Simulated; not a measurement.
Reactions of CH₄ClO₂Sc, SMILES `C[O][Sc]([OH])[Cl]`.

Computed with an electronic-structure code on PBE0-D4/def2-TZVP structures; ΔE is electronic, products minus reactants. CCSD(T)/CBS is the MP2 limit (def2-TZVPP, def2-QZVPP) plus CCSD(T) − MP2 in def2-TZVPP, frozen cores. This one scheme is used for every species. DFT in def2-TZVPP. Triplets are unrestricted, without spin–orbit coupling. Elements past krypton have def2 core potentials. For Ga, Sc, Sn outer-core shells are correlated without core-valence functions, which leaves a few kJ/mol of doubt a bond. Scalar relativity is left out up to krypton. One conformer a species, not always the lowest.

| reaction | CCSD(T)/CBS(def2) (eV) |
| --- | --- |
| `C[O][Sc]([OH])[Cl]` + HCl → `[OH][Sc]([Cl])[Cl]` + CH₃OH | -0.32 |
| `C[O][Sc]([OH])[Cl]` + `[OH][Ga]([F])[SH]` → `C[O][Ga]([F])[SH]` + `[OH][Sc]([OH])[Cl]` | 0.14 |
| `C[O][Sc]([OH])[Cl]` + NH₃ → `[NH2][Sc]([OH])[Cl]` + CH₃OH | 0.83 |
| `C[O][Sc]([OH])[Cl]` → `[CH2]` (triplet) + `[OH][Sc]([OH])[Cl]` | 4.01 |
| `C[O][Sc]([OH])[Cl]` + `C=C(O)S` → `C=C(O)SC` + `[OH][Sc]([OH])[Cl]` | -0.48 |
| `C[O][Sc]([OH])[Cl]` + `N[SiH2][SnH3]` → `[NH2][Sc]([OH])[Cl]` + `CO[SiH2][SnH3]` | 0.36 |
| `C[O][Sc]([OH])[Cl]` + HCl → `C[O][Sc]([Cl])[Cl]` + H₂O | -0.48 |
| `C[O][Sc]([OH])[Cl]` + H₂O → `C[O][Sc]([OH])[OH]` + HCl | ? |
| `C[O][Sc]([OH])[Cl]` + H₂O → `[OH][Sc]([OH])[Cl]` + CH₃OH | ? |
| `C[O][Sc]([OH])[Cl]` + silanol → `C[O][Sc]([Cl])[O][SiH3]` + H₂O | ? |

(1) Fill in the missing values. (Best estimate.)

Largest T1 diagnostic: 0.016, for `C[O][Sc]([OH])[OH]`.

Results:

(1) The calculation gave: `C[O][Sc]([OH])[Cl]` + H₂O → `C[O][Sc]([OH])[OH]` + HCl: +0.60 eV; `C[O][Sc]([OH])[Cl]` + H₂O → `[OH][Sc]([OH])[Cl]` + CH₃OH: +0.12 eV; `C[O][Sc]([OH])[Cl]` + silanol → `C[O][Sc]([Cl])[O][SiH3]` + H₂O: -0.32 eV.

Wall-clock times of runs on species here (2 to 12 atoms): PBE0-D4/def2-TZVPP single point (19 runs), 0.2 to 13 s each on 2 to 4 threads, plus one NVIDIA H100 GPU for one of the runs; PBE0-D4/def2-TZVP vibrational analysis (16 runs), 0.8 s to 3.2 min each on 2 to 4 threads, plus one NVIDIA H100 GPU for 2 of the runs. They ran on various AMD EPYC, Arm Neoverse and Intel Xeon processors (where recorded). Some hosts and some GPUs were shared, and the program was a development build.
